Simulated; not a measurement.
Calculated with an electronic-structure code (gas phase, PBE0-D4/def2-TZVP geometries, no zero-point term in ΔE). CCSD(T)/CBS is the MP2 limit (def2-TZVPP, def2-QZVPP) plus CCSD(T) − MP2 in def2-TZVPP, frozen cores. Functionals use def2-TZVPP. One conformer a species, not always the lowest.

Consider the formal exchange of groups at the Si–Si bond: `[SiH3][Si]1(Cl)CN1` + `FC[SiH2][SiH3]` → `FC([SiH3])[SiH2][SiH3]` + `Cl[SiH]1CN1`.

`[SiH3][Si]1(Cl)CN1`:

Z-matrix (Å, degrees):
```
Si
Si 1 2.323
H 1 1.486 2 109.4
H 1 1.485 2 108.7 3 120.2
H 1 1.485 2 109.2 3 -119.8
Cl 2 2.061 1 110.6 3 64.6
C 2 1.831 1 129.4 3 -140.0
N 2 1.705 1 119.1 3 -79.7
H 7 1.087 2 125.4 1 -3.2
H 7 1.090 2 115.6 1 -154.6
H 8 1.008 2 130.0 1 131.3
```

`FC[SiH2][SiH3]`:

Z-matrix (Å, degrees):
```
C
Si 1 1.902
F 1 1.391 2 110.2
H 1 1.095 2 110.9 3 -119.8
H 1 1.095 2 111.5 3 120.0
Si 2 2.339 1 110.4 3 53.7
H 2 1.491 1 107.0 3 174.2
H 2 1.488 1 109.6 3 -68.4
H 6 1.486 2 110.7 1 -65.6
H 6 1.488 2 110.0 1 174.1
H 6 1.488 2 109.7 1 54.7
```

`FC([SiH3])[SiH2][SiH3]`:

Z-matrix (Å, degrees):
```
C
Si 1 1.894
Si 1 1.903 2 115.4
F 1 1.408 2 108.8 3 122.4
H 1 1.098 2 108.5 3 -121.3
H 2 1.485 1 109.8 3 -59.4
H 2 1.485 1 110.0 3 180.0
H 2 1.487 1 108.1 3 60.1
Si 3 2.341 1 111.8 2 63.1
H 3 1.489 1 109.0 2 -175.1
H 3 1.490 1 107.2 2 -57.9
H 9 1.486 3 110.5 1 55.3
H 9 1.487 3 110.6 1 -65.5
H 9 1.488 3 109.1 1 175.1
```

`Cl[SiH]1CN1`:

Z-matrix (Å, degrees):
```
Si
C 1 1.820
N 1 1.691 2 50.7
Cl 1 2.045 2 118.3 3 109.1
H 1 1.471 2 128.4 3 -98.9
H 2 1.090 1 116.2 3 -107.1
H 2 1.087 1 125.6 3 100.1
H 3 1.007 1 132.3 2 110.3
```

| level | ΔE (kcal/mol) |
| --- | --- |
| ωB97M-V | 3.7 |
| HF/CBS(def2) | 4.8 |

What does CCSD(T)/CBS give? (Best estimate.)

The program gave: +4.9 kcal/mol. The listed levels differ from it by -1.2, -0.1 kcal/mol.

Largest T1 diagnostic among the species: 0.013.

The D4 term adds −0.8 kcal/mol with B3LYP and −0.4 kcal/mol with PBE0; it sums over pairs of atoms, weighted by their polarisabilities, and B3LYP, whose exchange is more repulsive, gets the larger term.

B3LYP here is the variant with VWN-RPA as its local correlation; programs differ in this.

CCSD(T)/CBS has its own doubt, a few kJ/mol and more with outer-core shells, so smaller differences from it don't rank the levels.

Wall-clock times of runs on species here (8 to 14 atoms): PBE0-D4/def2-TZVPP single point (4 runs), 1.9 to 3.6 s each on 2 to 4 threads, plus one NVIDIA H100 GPU for one of the runs; wB97M-V/def2-TZVPP single point (4 runs), 3.2 to 13 s each on 2 to 4 threads, plus one NVIDIA H100 GPU for one of the runs; PBE0-D4/def2-TZVP relaxation (4 runs), 20 to 37 s each on 2 to 4 threads, plus one NVIDIA H100 GPU for one of the runs; PBE0-D4/def2-TZVP vibrational analysis, 2.3 min on 2 threads. They ran on various AMD EPYC, Arm Neoverse and Intel Xeon processors. The hosts and some GPUs were shared, so the times are rough. The program was a development build.
